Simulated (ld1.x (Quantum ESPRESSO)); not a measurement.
# PW91 TM dataset for V, scalar-relativistic all-electron reference.

The input file (ld1.x (Quantum ESPRESSO) 7.5):

```
&input
   title='V', zed=23., rel=1, dft='PW91', iswitch=3,
   config='[Ar] 3d3 4s0.5 4p0',
   nld=3, rlderiv=1.65, eminld=-8.0, emaxld=5.0, deld=0.04
 /
 &inputp
   pseudotype=2, tm=.true., lloc=0,
   nlcc=.true., new_core_ps=.true., rcore=1.35,
   file_pseudopw='V.UPF', file_wfcaegen='ae.wfc', file_wfcncgen='nc.wfc', file_beta='beta', file_chi='chi'
 /
3
3P  2  1   6.00   0.00  1.50  1.50  0.0
3D  3  2   3.00   0.00  1.50  1.50  0.0
3S  1  0   2.00   0.00  1.50  1.50  0.0
 &test
   configts(1)='3s2 3p6 3d3 4s0.5 4p0'
 /
```

Command:

```bash
ld1.x < V.in > V.out
```

The program printed (shortened: banner, matrices, multipoles, cross overlaps and the repeated all-electron block are left out):

```
Program LD1 v.7.5
     --------------------------- All-electron run ----------------------------

     V
     scalar relativistic calculation

     atomic number is 23.00
     dft =PW91   lsd =0 sic =0 latt =0  beta=0.20 tr2=1.0E-14
     Exchange-correlation= PW91
                           (   1   4   2   2   0   0   0)
     mesh =1181 r(mesh) = 100.93793 a.u. xmin = -7.00 dx = 0.01250
     1 Ry =  13.60569312 eV, c = 137.03599908

     n l     nl                  e(Ry)          e(Ha)          e(eV)
     1 0     1S 1( 2.00)      -395.2914      -197.6457     -5378.2130
     2 0     2S 1( 2.00)       -45.1736       -22.5868      -614.6181
     2 1     2P 1( 6.00)       -37.8750       -18.9375      -515.3162
     3 0     3S 1( 2.00)        -6.0393        -3.0197       -82.1689
     3 1     3P 1( 6.00)        -4.1176        -2.0588       -56.0228
     3 2     3D 1( 3.00)        -1.2427        -0.6214       -16.9084
     4 0     4S 1( 0.50)        -1.0496        -0.5248       -14.2812
     4 1     4P 1( 0.00)        -0.7247        -0.3623        -9.8597

     final scf error:  1.4E-15 reached in  30 iterations

     Etot =   -1897.537367 Ry,    -948.768683 Ha,  -25817.311101 eV

     Ekin =    1915.114947 Ry,     957.557473 Ha,   26056.466261 eV
     Encl =   -4497.341469 Ry,   -2248.670734 Ha,  -61189.447893 eV
     Eh   =     774.978650 Ry,     387.489325 Ha,   10544.121693 eV
     Exc  =     -90.289495 Ry,     -45.144747 Ha,   -1228.451161 eV

     normalization and overlap integrals

     s(1S/1S) =  1.000000  <r> =   0.0664  <r2> =    0.0059  r(max) =   0.0435
     s(2S/2S) =  1.000000  <r> =   0.3082  <r2> =    0.1123  r(max) =   0.2565
     s(2P/2P) =  1.000000  <r> =   0.2740  <r2> =    0.0925  r(max) =   0.2074
     s(3S/3S) =  1.000000  <r> =   0.9489  <r2> =    1.0390  r(max) =   0.8204
     s(3P/3P) =  1.000000  <r> =   1.0160  <r2> =    1.2162  r(max) =   0.8411
     s(3D/3D) =  1.000000  <r> =   1.3489  <r2> =    2.3610  r(max) =   0.8843
     s(4S/4S) =  1.000000  <r> =   2.9250  <r2> =    9.7272  r(max) =   2.5269
     s(4P/4P) =  1.000000  <r> =   3.5608  <r2> =   14.4437  r(max) =   3.0481

     ------------------------ End of All-electron run ------------------------

     --------------------- Generating NC pseudopotential ---------------------

      Generating local pot.: lloc=0, matching radius rcloc =   1.5000

      Computing core charge for nlcc:

       r > 1.35 : true rho core
      Core charge pseudized with two Bessel functions
      Integrated core pseudo-charge :   0.36

      Wfc   3P  rcut= 1.514  Using Troullier-Martins method

      Wfc   3D  rcut= 1.514  Using Troullier-Martins method

     ------------------- End of pseudopotential generation -------------------

     Computing logarithmic derivative in   1.64177
     Message from routine run_pseudo:
     Warning: convergence not achieved
     Computing logarithmic derivative in   1.64177
     Computing the partial wave expansion
       no projector for channel:   0
     R is outside the sphere for l=    1 j= 0.00
     R is outside the sphere for l=    2 j= 0.00

     ---------------------- Testing the pseudopotential ----------------------

     V
     scalar relativistic calculation

     atomic number is 23.00   valence charge is 13.00
     dft =PW91   lsd =0 sic =0 latt =0  beta=0.20 tr2=1.0E-14
     mesh =1181 r(mesh) = 100.93793 xmin = -7.00 dx = 0.01250

     n l     nl             e AE (Ry)        e PS (Ry)    De AE-PS (Ry)
     1 0     3S   1( 2.00)       -6.03930       -6.03930       -0.00000
     2 1     3P   1( 6.00)       -4.11760       -4.11760        0.00001
     3 2     3D   1( 3.00)       -1.24274       -1.24274        0.00000
     2 0     4S   1( 0.50)       -1.04965       -1.12074        0.07110  !
     3 1     4P   1( 0.00)       -0.72468       -0.74014        0.01546  !

     eps = 2.8E-13  iter =201

     Etot =   -1897.537367 Ry,    -948.768683 Ha,  -25817.311101 eV
     Etotps =  -142.161100 Ry,     -71.080550 Ha,   -1934.200305 eV

     Ekin =      62.627376 Ry,      31.313688 Ha,     852.088855 eV
     Encl =    -275.822848 Ry,    -137.911424 Ha,   -3752.761026 eV
     Ehrt =     105.971467 Ry,      52.985733 Ha,    1441.815254 eV
     Ecxc =     -16.110406 Ry,      -8.055203 Ha,    -219.193239 eV
     (Ecc =      -0.029306 Ry,      -0.014653 Ha,      -0.398734 eV)
     Epseu=     -18.826689 Ry,      -9.413344 Ha,    -256.150149 eV

     ---------------------- End of pseudopotential test ----------------------
```

The potential misses its own reference levels by up to 1.0 eV. ld1.x takes every shell without a wave as core, so the model core holds the 4s electrons as well and exchange and correlation see them twice. This cancels in the reference configuration, but the file is broken for other ones, and its errors say nothing about a proper core correction.

Generation and configuration tests took about 3 s on one core of a shared server CPU.

Transferability test of the new file with ld1.x, input:

```
&input
   title='V', zed=23., rel=1, dft='PW91', iswitch=2,
   config='[Ar] 3d3 4s0.5 4p0'
 /
 &test
   file_pseudo='V.UPF', nconf=8,
   configts(1)='3s2 3p6 3d3 4s0.5 4p0',
   configts(2)='3s2 3p6 3d3 4s2 4p0',
   configts(3)='3s2 3p6 3d3 4s1 4p0',
   configts(4)='3s2 3p6 3d3 4s0 4p0',
   configts(5)='3s2 3p6 3d1 4s0 4p0',
   configts(6)='3s2 3p6 3d3 4s1.5 4p0',
   configts(7)='3s2 3p6 3d3.5 4s1.5 4p0',
   configts(8)='3s2 3p6 3d2 4s0 4p0'
 /
```

```bash
ld1.x < V.test.in > V.test.out
```

Pseudopotential blocks of its output, shortened (energy terms left out; the distinct warnings before each block abridged to one line each):

```
     Warning: convergence not achieved
     ---------------------- Testing the pseudopotential ----------------------

     n l     nl             e AE (Ry)        e PS (Ry)    De AE-PS (Ry)
     1 0     3S   1( 2.00)       -6.03930       -6.03930       -0.00000
     2 1     3P   1( 6.00)       -4.11760       -4.11760        0.00001
     3 2     3D   1( 3.00)       -1.24274       -1.24274        0.00000
     2 0     4S   1( 0.50)       -1.04965       -1.12074        0.07110  !
     3 1     4P   1( 0.00)       -0.72468       -0.74014        0.01546  !

     eps = 3.7E-12  iter =201

     Etot =   -1897.537367 Ry,    -948.768683 Ha,  -25817.311101 eV
     Etotps =  -142.161100 Ry,     -71.080550 Ha,   -1934.200305 eV

     ---------------------- End of pseudopotential test ----------------------

          Warning: convergence not achieved
     ---------------------- Testing the pseudopotential ----------------------

     n l     nl             e AE (Ry)        e PS (Ry)    De AE-PS (Ry)
     1 0     3S   1( 2.00)       -5.16247       -5.10823       -0.05423  !
     2 1     3P   1( 6.00)       -3.24010       -3.18705       -0.05306  !
     3 2     3D   1( 3.00)       -0.38441       -0.33661       -0.04780  !
     2 0     4S   1( 2.00)       -0.34890       -0.36239        0.01349  !
     3 1     4P   1( 0.00)       -0.10911       -0.09139       -0.01772  !

     eps = 1.6E-12  iter =201

     Etot =   -1898.572726 Ry,    -949.286363 Ha,  -25831.397879 eV
     Etotps =  -143.255083 Ry,     -71.627541 Ha,   -1949.084695 eV
     dEtot_ae =      -1.035359 Ry
     dEtot_ps =      -1.093983 Ry,   Delta E=       0.058623 Ry

     ---------------------- End of pseudopotential test ----------------------

          Warning: convergence not achieved
     ---------------------- Testing the pseudopotential ----------------------

     n l     nl             e AE (Ry)        e PS (Ry)    De AE-PS (Ry)
     1 0     3S   1( 2.00)       -5.72240       -5.70007       -0.02233  !
     2 1     3P   1( 6.00)       -3.80074       -3.77898       -0.02176  !
     3 2     3D   1( 3.00)       -0.93444       -0.91471       -0.01973  !
     2 0     4S   1( 1.00)       -0.80474       -0.85222        0.04748  !
     3 1     4P   1( 0.00)       -0.50560       -0.50552       -0.00008

     eps = 7.3E-12  iter =201

     Etot =   -1898.000498 Ry,    -949.000249 Ha,  -25823.612318 eV
     Etotps =  -142.653789 Ry,     -71.326895 Ha,   -1940.903679 eV
     dEtot_ae =      -0.463131 Ry
     dEtot_ps =      -0.492689 Ry,   Delta E=       0.029558 Ry

     ---------------------- End of pseudopotential test ----------------------

          Warning: convergence not achieved
     ---------------------- Testing the pseudopotential ----------------------

     n l     nl             e AE (Ry)        e PS (Ry)    De AE-PS (Ry)
     1 0     3S   1( 2.00)       -6.38061       -6.40458        0.02397  !
     2 1     3P   1( 6.00)       -4.45822       -4.48173        0.02351  !
     3 2     3D   1( 3.00)       -1.57290       -1.59391        0.02101  !
     2 0     4S   1( 0.00)       -1.31532       -1.40187        0.08655  !
     3 1     4P   1( 0.00)       -0.96412       -0.98825        0.02413  !

     eps = 2.3E-13  iter =201

     Etot =   -1896.947720 Ry,    -948.473860 Ha,  -25809.288543 eV
     Etotps =  -141.530983 Ry,     -70.765491 Ha,   -1925.627118 eV
     dEtot_ae =       0.589647 Ry
     dEtot_ps =       0.630118 Ry,   Delta E=      -0.040471 Ry

     ---------------------- End of pseudopotential test ----------------------

          Warning: convergence not achieved
     ---------------------- Testing the pseudopotential ----------------------

     n l     nl             e AE (Ry)        e PS (Ry)    De AE-PS (Ry)
     1 0     3S   1( 2.00)       -9.06460       -9.08041        0.01581  !
     2 1     3P   1( 6.00)       -7.09278       -7.10156        0.00878  !
     3 2     3D   1( 1.00)       -4.06578       -4.06293       -0.00286
     2 0     4S   1( 0.00)       -2.89244       -3.10700        0.21456  !
     3 1     4P   1( 0.00)       -2.38271       -2.46812        0.08540  !

     eps = 1.2E-11  iter =201

     Etot =   -1891.435708 Ry,    -945.717854 Ha,  -25734.293804 eV
     Etotps =  -135.990174 Ry,     -67.995087 Ha,   -1850.240574 eV
     dEtot_ae =       6.101659 Ry
     dEtot_ps =       6.170926 Ry,   Delta E=      -0.069268 Ry

     ---------------------- End of pseudopotential test ----------------------

          Warning: convergence not achieved
     ---------------------- Testing the pseudopotential ----------------------

     n l     nl             e AE (Ry)        e PS (Ry)    De AE-PS (Ry)
     1 0     3S   1( 2.00)       -5.42917       -5.38875       -0.04042  !
     2 1     3P   1( 6.00)       -3.50724       -3.46779       -0.03945  !
     3 2     3D   1( 3.00)       -0.64727       -0.61168       -0.03559  !
     2 0     4S   1( 1.50)       -0.57002       -0.59830        0.02828  !
     3 1     4P   1( 0.00)       -0.29886       -0.28739       -0.01147  !

     eps = 4.0E-13  iter =201

     Etot =   -1898.343688 Ry,    -949.171844 Ha,  -25828.281657 eV
     Etotps =  -143.015743 Ry,     -71.507872 Ha,   -1945.828316 eV
     dEtot_ae =      -0.806321 Ry
     dEtot_ps =      -0.854643 Ry,   Delta E=       0.048322 Ry

     ---------------------- End of pseudopotential test ----------------------

          Warning: convergence not achieved
     ---------------------- Testing the pseudopotential ----------------------

     n l     nl             e AE (Ry)        e PS (Ry)    De AE-PS (Ry)
     1 0     3S   1( 2.00)       -5.01126       -4.97924       -0.03202  !
     2 1     3P   1( 6.00)       -3.09513       -3.06366       -0.03147  !
     3 2     3D   1( 3.50)       -0.26938       -0.24020       -0.02918  !
     2 0     4S   1( 1.50)       -0.31483       -0.33086        0.01602  !
     3 1     4P   1( 0.00)       -0.09254       -0.07943       -0.01312  !

     eps = 1.0E-12  iter =201

     Etot =   -1898.569390 Ry,    -949.284695 Ha,  -25831.352487 eV
     Etotps =  -143.225344 Ry,     -71.612672 Ha,   -1948.680075 eV
     dEtot_ae =      -1.032023 Ry
     dEtot_ps =      -1.064243 Ry,   Delta E=       0.032221 Ry

     ---------------------- End of pseudopotential test ----------------------

          Warning: convergence not achieved
     ---------------------- Testing the pseudopotential ----------------------

     n l     nl             e AE (Ry)        e PS (Ry)    De AE-PS (Ry)
     1 0     3S   1( 2.00)       -7.63290       -7.65696        0.02406  !
     2 1     3P   1( 6.00)       -5.68789       -5.70965        0.02177  !
     3 2     3D   1( 2.00)       -2.72455       -2.74156        0.01701  !
     2 0     4S   1( 0.00)       -2.05831       -2.19340        0.13509  !
     3 1     4P   1( 0.00)       -1.62491       -1.66852        0.04361  !

     eps = 2.4E-12  iter =201

     Etot =   -1894.816479 Ry,    -947.408240 Ha,  -25780.291541 eV
     Etotps =  -139.379620 Ry,     -69.689810 Ha,   -1896.356344 eV
     dEtot_ae =       2.720887 Ry
     dEtot_ps =       2.781480 Ry,   Delta E=      -0.060592 Ry

     ---------------------- End of pseudopotential test ----------------------
```
